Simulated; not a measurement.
Reaction (cleavage of the Si–B bond): `CO[SiH2]BO` + H–F → `CO[SiH2]F` + `BO`

Calculated with an electronic-structure code (gas phase, PBE0-D4/def2-TZVP geometries, no zero-point term in ΔE). CCSD(T)/CBS adds triple-zeta CCSD(T) − MP2 to the extrapolated MP2 energy (def2 sets, frozen cores). This one scheme is used for every species. DFT in def2-TZVPP. B3LYP here is the variant with VWN-RPA as its local correlation; programs differ in this. One conformer a species, not always the lowest.

`CO[SiH2]BO`:

```xyz
12

C    -0.165   -1.609   -1.204
O    -0.120   -0.698   -0.131
Si    0.216    0.921   -0.305
B     0.093    1.510    1.630
O    -0.204    0.531    2.508
H    -0.398   -2.600   -0.810
H     0.799   -1.660   -1.723
H    -0.938   -1.331   -1.929
H     1.556    1.098   -0.945
H    -0.775    1.550   -1.231
H     0.252    2.611    2.076
H    -0.316   -0.322    2.066
```

H–F:

```xyz
2

F    -0.152   -0.305   -0.309
H     0.152    0.305    0.309
```

`CO[SiH2]F`:

```xyz
9

C     0.094    1.187   -0.688
O     0.504   -0.158   -0.558
Si   -0.041   -1.196    0.564
F     0.494   -0.806    2.018
H     0.645    1.827    0.008
H     0.306    1.512   -1.707
H    -0.979    1.303   -0.500
H     0.499   -2.523    0.216
H    -1.521   -1.146    0.648
```

`BO`:

Cartesian coordinates in Å:
```
B 0.171 -0.281 -0.262
O -0.800 0.509 0.236
H -0.111 -0.947 -1.215
H 1.262 -0.303 0.242
H -0.523 1.022 0.999
```

**Question.** Is it downhill or uphill in electronic energy at CCSD(T)/CBS, and by how much? (An estimate is asked.)

**Answer.** The program gave: Downhill: ΔE = -170.9 kJ/mol.

**Question.** What do these levels give: PBE-D4, PBE0-D4, B3LYP-D4, PBE, r2SCAN, MP2/CBS(def2)? (Best estimate.)

**Answer.** The program gave: PBE-D4 -150.2, PBE0-D4 -157.4, B3LYP-D4 -173.5, PBE -154.9, r2SCAN -172.8, MP2/CBS(def2) -176.8 kJ/mol.

Largest T1 diagnostic among the species: 0.014.

From PBE to PBE0 (25 % exact exchange), in def2-TZVPP and without D4, ΔE moves by −6.7 kJ/mol. In def2-TZVPP, CCSD(T) changes the Hartree–Fock value by +36.0 kJ/mol (the triples alone add +4.8 kJ/mol) and MP2 changes it by +30.1 kJ/mol.

Wall times of runs on species here (2 to 12 atoms): PBE-D4/def2-TZVPP single point (4 runs), 0.2 to 3 s each on 2 to 4 threads; PBE0-D4/def2-TZVPP single point (4 runs), 0.15 to 3.1 s each on 2 to 4 threads; B3LYP-D4/def2-TZVPP single point (4 runs), 0.25 to 4.8 s each on 2 to 4 threads; PBE0-D4/def2-TZVP vibrational analysis (3 runs), 1.2 s to 2.1 min each on 2 threads; PBE0-D4/def2-TZVP relaxation (4 runs), 0.76 to 34 s each on 2 to 4 threads; CCSD(T)/def2-TZVPP single point (4 runs), 0.25 s to 3.2 min each on 2 to 4 threads. The processor was Arm Neoverse V1 (where recorded). Some hosts were shared, so the times are rough. The program was a development build.
